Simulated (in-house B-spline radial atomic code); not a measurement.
A radial electron density 4πr²n(r) was computed for an atom or ion in its tabulated ground configuration with an all-electron radial atomic-structure program (B-spline basis); method: Dirac-Kohn-Sham BLYP, spherical fractional occupations. Columns: r (bohr), 4πr²n(r) (electrons per bohr), bar.

```
0.000187    6.683 #
0.000234    9.219 ##
0.000292    12.49 ###
0.000366     16.8 ###
0.000457    22.24 #####
0.000572    29.24 ######
0.000715    37.98 ########
0.000894    48.82 ##########
 0.00112    62.14 #############
  0.0014     77.8 ################
 0.00175    95.82 ####################
 0.00219    115.8 ########################
 0.00274    136.6 ############################
 0.00342    156.2 ################################
 0.00428    172.7 ###################################
 0.00535    183.1 #####################################
 0.00669    185.3 ######################################
 0.00837    179.2 #####################################
  0.0105    167.8 ##################################
  0.0131    158.5 ################################
  0.0164    159.7 #################################
  0.0205    175.6 ####################################
  0.0256    199.4 #########################################
   0.032    214.3 ############################################
    0.04    206.3 ##########################################
  0.0501      184 ######################################
  0.0626    178.2 ####################################
  0.0783      201 #########################################
  0.0979    215.9 ############################################
   0.122    187.4 ######################################
   0.153    149.3 ##############################
   0.192    155.1 ################################
    0.24    164.7 ##################################
     0.3      124 #########################
   0.375     75.3 ###############
   0.469     64.3 #############
   0.586    63.11 #############
   0.733     48.3 ##########
   0.916    31.58 ######
    1.15    19.86 ####
    1.43     11.8 ##
    1.79    5.952 #
    2.24     2.56 #
     2.8   0.9148 
    3.51    0.239 
    4.38  0.04056 
    5.48 0.003509 
    6.86 0.0001325
```

**Question.** Which atom or ion is it?
A. Bh2+
B. Sg3+
C. Bh3+
D. Db3+

**Answer.** C. The area under the curve, ∫4πr²n dr = ∫r·4πr²n d(ln r) on this logarithmic grid, is 104 electrons, which only this option has. The configuration is [Rn] 5f14 6d4.

Time and hardware: the run behind this took 3.1 s of wall time on one thread (processor not recorded).
